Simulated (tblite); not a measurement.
C5H12Si.
Structure used (GFN2-xTB), in Å, numbered top down from 1:
```xyz
18
C5H12Si angstrom
C     -2.472   -0.535   -0.293
C     -1.045   -0.542   -0.747
C     -0.111    0.284   -0.284
C     -0.424    1.317    0.759
C      1.307    0.221   -0.755
Si     2.417   -0.717    0.484
H     -2.914    0.454   -0.416
H     -2.543   -0.795    0.764
H     -3.062   -1.250   -0.860
H     -0.780   -1.275   -1.496
H     -1.073    2.091    0.345
H      0.483    1.791    1.123
H     -0.947    0.870    1.603
H      1.692    1.233   -0.897
H      1.355   -0.282   -1.722
H      3.785   -0.736   -0.039
H      2.410   -0.041    1.782
H      1.913   -2.082    0.638
```

Computed values, GFN2-xTB/tblite, gas phase, harmonic and unscaled. The method is semi-empirical: single wavenumbers can be off by several per cent or more. Modes of hydrogen on silicon can be 10 to 20 % off. One conformer, not necessarily the lowest.

Harmonic wavenumbers (cm⁻¹): 28.4, 62.3, 79.7, 103.5, 144.8, 247.0, 262.3, 383.4, 472.8, 485.8, 509.2, 582.5, 728.1, 774.5, 787.6, 793.0, 802.8, 811.0, 850.9, 1003.1, 1026.2, 1034.2, 1050.4, 1099.4, 1152.1, 1208.1, 1232.7, 1332.2, 1405.8, 1411.8, 1470.7, 1482.8, 1487.8, 1494.1, 1497.1, 1721.5, 2249.8, 2256.4, 2274.0, 2963.8, 2976.6, 2979.8, 2989.7, 2997.8, 3012.6, 3044.6, 3046.4, 3063.4.

A = 5181, B = 1419, C = 1294 MHz; mass 100.071 u (most abundant isotopes); point group C1, symmetry number 1.

Q: Zero-point energy?

A: ½Σν̃ = 32437 cm⁻¹ = 388.03 kJ/mol.

Q: Give the ideal-gas entropy at 400 K and 1 bar in the rigid-rotor, harmonic-oscillator model (classical rotation).

A: Translation 172.41, rotation 120.46, vibration 162.31: S = 455.2 J/(mol K).

Q: And Cp and H(400 K) − H(0)?

A: Cp = 185.33 J/(mol K), of which vibrations give 152.07 (their classical limit is 48 R = 399.1); H(400 K) − H(0) = 44.84 kJ/mol without the zero-point energy, 31.54 from vibrations.

Q: Which modes carry the vibrational entropy at 400 K?

A: 28.4 cm⁻¹: 27.29; 62.3 cm⁻¹: 20.77; 79.7 cm⁻¹: 18.73; 103.5 cm⁻¹: 16.58; 144.8 cm⁻¹: 13.83; 247.0 cm⁻¹: 9.57 J/(mol K); the other 42 give 55.55 together.

Q: What must be added to the electronic energy to get the Gibbs energy at 400 K and 1 bar?

A: ZPE + [H(400 K) − H(0)] − T·S = 388.03 + 44.84 − 182.07 = 250.80 kJ/mol.

Hindered rotation and anharmonicity are outside this model. Other conformers, if any are populated, would add a mixing term that is left out. The structure is chiral; the term R ln 2 for an equal mix with its mirror image is left out.

Cost: the GFN2-xTB harmonic vibrations run behind this (18 atoms in its input) took 0.9 s of wall time on one thread of Arm Neoverse N1. The host was shared with other jobs, which can slow a run.
